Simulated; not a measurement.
Reactions of CH5AlClNO (`C[O][Al]([NH2])[Cl]`).

Computed with an electronic-structure code on PBE0-D4/def2-TZVP structures; ΔE is electronic, products minus reactants. CCSD(T)/CBS adds triple-zeta CCSD(T) − MP2 to the extrapolated MP2 energy (def2 sets, frozen cores). This one scheme is used for every species. Double bonds are as drawn, so ΔE can hold a change between cis and trans. For Br outer-core shells are correlated without core-valence functions, which leaves a few kJ/mol of doubt a bond. Scalar relativity is left out up to krypton. One conformer a species, not always the lowest.

Order these by ΔE at CCSD(T)/CBS, lowest first. (Estimate.)
A. `C[O][Al]([NH2])[Cl]` + HBr → `[NH2][Al]([Cl])[Br]` + CH₃OH
B. `C[O][Al]([NH2])[Cl]` + H₂ → `C[O][AlH][Cl]` + NH₃
C. `C[O][Al]([NH2])[Cl]` + `C/C=C\F` → `[NH2][AlH][Cl]` + `C/C=C(\F)OC`
D. `C[O][Al]([NH2])[Cl]` + `OB(S)Cl` → `[NH2][Al]([SH])[Cl]` + `COB(O)Cl`
E. `C[O][Al]([NH2])[Cl]` + `[ZnH][Br]` → `C[O][AlH][NH2]` + `[Cl][Zn][Br]`
F. `C[O][Al]([NH2])[Cl]` → `[NH2][AlH][Cl]` + `C=O`
G. `C[O][Al]([NH2])[Cl]` + H₂S → `[NH2][Al]([SH])[Cl]` + CH₃OH
H. `C[O][Al]([NH2])[Cl]` + `B[SiH2]N` → `C[O][AlH][Cl]` + `NB[SiH2]N`

H (-12.9 kcal/mol), D (-10.7 kcal/mol), A (-7.3 kcal/mol), G (+5.1 kcal/mol), E (+9.3 kcal/mol), B (+16.4 kcal/mol), C (+40.6 kcal/mol), F (+56.4 kcal/mol).

Largest T1 diagnostic: 0.015, for `C=O`.

Wall-clock times of runs on species here (2 to 13 atoms): PBE0-D4/def2-TZVP relaxation (20 runs), 0.15 to 83 s each on 2 to 4 threads, plus one NVIDIA H100 GPU for one of the runs; PBE0-D4/def2-TZVP vibrational analysis (15 runs), 0.15 s to 2.2 min each on 2 to 4 threads. They ran on various AMD EPYC and Arm Neoverse processors (where recorded). Some hosts and some GPUs were shared, so the times are rough. The program was a development build.
